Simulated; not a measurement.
# Reading a saddle point

A first-order saddle point of C3H12Si, singlet, PBE0-D4/def2-TZVP, with one imaginary mode of 1459i cm⁻¹:

Si1  (0.018, -0.008, -0.304)
C2  (-1.064, 1.045, 1.289)
C3  (-0.592, -1.701, -0.804)
C4  (1.744, 0.575, -0.716)
H5  (-0.835, 0.900, -1.177)
H6  (-0.119, 0.071, 1.339)
H7  (0.662, -0.725, 1.151)
H8  (-0.786, 2.056, 0.992)
H9  (-2.071, 0.805, 0.948)
H10  (-1.038, 0.979, 2.386)
H11  (0.155, -2.474, -0.617)
H12  (-1.489, -1.956, -0.232)
H13  (-0.866, -1.698, -1.863)
H14  (2.003, 1.437, -0.095)
H15  (1.787, 0.896, -1.761)
H16  (2.488, -0.202, -0.537)
(Å)

Program: an electronic-structure code. Basis: def2-TZVPP and def2-QZVPP. Cores are frozen in the correlated methods. Extrapolation: Hartree–Fock as exp(−7.88 √X), correlation as X^−2.97.

Problem. Which contacts change along the imaginary mode, and what lies on either side? (A judgement: the text doesn't fix the answer.)

Solution. The calculation gives: The step is C₃H₁₀Si (C[SiH](C)C) + H₂ → C₂H₈Si (C[SiH2]C) + CH₄, with the molecules in contact on both sides. Shortening one way: Si1–H7, C2–H6; lengthening the same way: Si1–C2, H6–H7.
| pair | one side (Å) | saddle (Å) | other side (Å) |
| --- | --- | --- | --- |
| Si1–H7 | 4.15 | 1.75 | 1.49 |
| C2–H6 | 3.74 | 1.36 | 1.09 |
| Si1–C2 | 1.87 | 2.20 | 4.19 |
| H6–H7 | 0.75 | 1.13 | 2.82 |

Problem. Which side is lower, and how far does the saddle lie above each? (An estimate is asked for; the value comes from the calculation.)

Solution. By the calculation: The side with Si1–H7, C2–H6 short is lower by 5.97 kcal/mol; the saddle lies 77.58 kcal/mol above it and 71.61 kcal/mol above the other (CCSD(T) at an estimated basis limit (MP2 extrapolated from triple and quadruple zeta, plus CCSD(T) − MP2 in triple zeta); electronic energies).

T1 diagnostic: at most 0.011.

For scale, one of the runs: CCSD(T)/def2-TZVPP, 303 basis functions, launched by `dft run in.yaml --threads 8 --pin off --events-out ev --progress --plain --max-ram 19148MiB`. Hardware: 8 CPU threads of an Arm Neoverse V1, shared host. Wall time 2.7 min; peak host memory 11 GiB.
